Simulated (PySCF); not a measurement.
Species: C2H11BP2Si.
SMILES: `CB(C)P[SiH2]P`

Computed with PySCF at CAM-B3LYP/def2-SVPD, non-relativistic, on one gas-phase PBE0-D3(BJ)/def2-SVP geometry that isn't relaxed in the solvent. The solvent is an IEF-PCM continuum (cavity from Bondi-type radii × 1.2), and excitations are vertical TDDFT with non-equilibrium linear response and a frozen core. The model holds no explicit solvent molecules, cavitation or dispersion.

Gas-phase singlets (H = HOMO, L = LUMO):

| state | E (eV) | λ (nm) | f | leading configurations |
| --- | --- | --- | --- | --- |
| S1 | 4.983 | 249 | 0.037 | H→L 86% |
| S2 | 6.040 | 205 | 0.047 | H-2→L 78% |
| S3 | 6.205 | 200 | 0.077 | H→L+2 52%, H-1→L 16% |
| S4 | 6.237 | 199 | 0.027 | H-1→L 33%, H→L+1 25%, H→L+3 15% |
| S5 | 6.275 | 198 | 0.014 | H→L+1 41%, H-1→L 28% |

Q: Give the list for chloroform (ε = 4.711), n² = 2.09.

A: 
```
state  E (eV)  λ (nm)      f           leading configurations  change by rank (eV)
   S1   5.016     247  0.050                          H→L 86%               +0.033
   S2   6.045     205  0.074                        H-2→L 82%               +0.005
   S3   6.198     200  0.191              H→L+2 64%, H→L+3 9%               -0.007
   S4   6.274     198  0.022  H→L+1 36%, H-1→L 32%, H→L+3 12%               +0.037
   S5   6.320     196  0.017  H→L+1 33%, H-1→L 31%, H-3→L 10%               +0.045
```

Q: The ground-state energy changes by -0.070 eV from gas to chloroform. By how much does the total energy of gas-phase S1 change?

A: E(S1) = E(S0) + excitation energy, so it changes by -0.070 + 0.033 = -0.037 eV: it is lowered less than the ground state, which is what a blue shift means. This is the vertical state, with the slow part of the continuum still set for S0.

Q: How do the frontier levels move from gas to chloroform?

A: 
```csv
orbital,gas (eV),solvent (eV),change (eV)
LUMO+2,1.00,1.10,+0.10
LUMO+1,0.78,0.94,+0.16
LUMO,0.01,0.17,+0.16
HOMO,-8.21,-8.14,+0.07
HOMO-1,-8.96,-8.88,+0.08
HOMO-2,-9.63,-9.50,+0.13
HOMO-3,-10.43,-10.26,+0.17
```

The HOMO–LUMO gap goes from 8.22 to 8.31 eV.

The values belong to the conformer `[CH3:1][B:2]([CH3:3])[PH:4][SiH2:5][PH2:6]`: C1–B2–P4–Si5 -123°, B2–P4–Si5–P6 49°, H–P6–Si5–P4 -76°, H–P6–Si5–P4 -170°.

Of two timed runs behind this (TDDFT CAM-B3LYP/def2-SVPD; inputs of 17 atoms), the shorter needed 1.7 min of wall time and the longer 1.9 min, on one thread (processor not recorded).
